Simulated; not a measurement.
`CB(Cl)O[SiH3]` → `[SiH3]OBCl` + `[CH2]` (triplet) at 700 K and 1 bar (formal loss of a carbene).

Program: an electronic-structure code. Geometries: PBE0-D4/def2-TZVP. ΔE: electronic, gas phase. CCSD(T)/CBS is the MP2 limit (def2-TZVPP, def2-QZVPP) plus CCSD(T) − MP2 in def2-TZVPP, frozen cores. This one scheme is used for every species. Triplets are unrestricted, without spin–orbit coupling. Each species was taken in one conformer, which may not be the lowest.

| species | CCSD(T)/CBS energy (Eh) | H − E (kJ/mol) | S (J/(mol·K)) |
| --- | --- | --- | --- |
| `CB(Cl)O[SiH3]` | -890.63314 | 272.5 | 489.1 |
| `[SiH3]OBCl` | -851.35221 | 179.6 | 418.2 |
| `[CH2]` (triplet) | -39.09499 | 70.4 | 226.8 |

H − E and S are ideal-gas, rigid-rotor, harmonic terms from PBE0-D4/def2-TZVP, for one conformer and one mirror image of each species, with the whole ground term of open shells counted as degenerate. 1 Eh = 2625.50 kJ/mol, R = 8.31446 J/(mol·K).

**Question.** By hand: ΔE, ΔH, ΔS and ΔG.

**Answer.** ΔE = (-851.35221) + (-39.09499) − (-890.63314) = 0.18594 Eh = 488.2 kJ/mol. Δ(H − E) = 179.6 + 70.4 − 272.5 = -22.5, so ΔH = 465.7 kJ/mol. ΔS = 418.2 + 226.8 − 489.1 = 155.9 J/(mol·K). ΔG = 465.7 − 700 × (155.9)/1000 = 356.6 kJ/mol.

**Question.** By hand: the equilibrium constant, and the temperature at which ΔG would vanish if ΔH and ΔS stayed fixed.

**Answer.** log₁₀ K = −ΔG/(RT ln 10) = -26.6. ΔG = 0 at ΔH/ΔS = 2987 K, far beyond where these terms or the molecules hold.

The number of gas molecules changes by +1, which sets the sign of ΔS. A doubt of 5 kJ/mol in ΔE shifts log₁₀ K by 0.4 here. Other conformers and mirror images would add mixing entropy, several J/(mol·K) or more a flexible species. A triplet takes part, so the spin changes. These are equilibria of isolated gas molecules and say nothing of rates. Largest T1 diagnostic: 0.012 (customary marks: 0.02 for closed shells, 0.045 for open ones).

Wall times of runs on species here (3 to 11 atoms): PBE0-D4/def2-TZVPP single point (3 runs), 0.5 to 4.2 s each on 2 to 4 threads; CCSD(T)/def2-TZVPP single point (3 runs), 1 s to 2.9 min each on 2 to 4 threads, plus one NVIDIA H100 GPU for one of the runs; MP2/def2-QZVPP single point, 31 s on 4 threads; PBE0-D4/def2-TZVP vibrational analysis (3 runs), 1.9 s to 3.2 min each on 2 to 4 threads. The processor was AMD EPYC 7R13 (where recorded). Some hosts and some GPUs were shared, and the program was a development build.
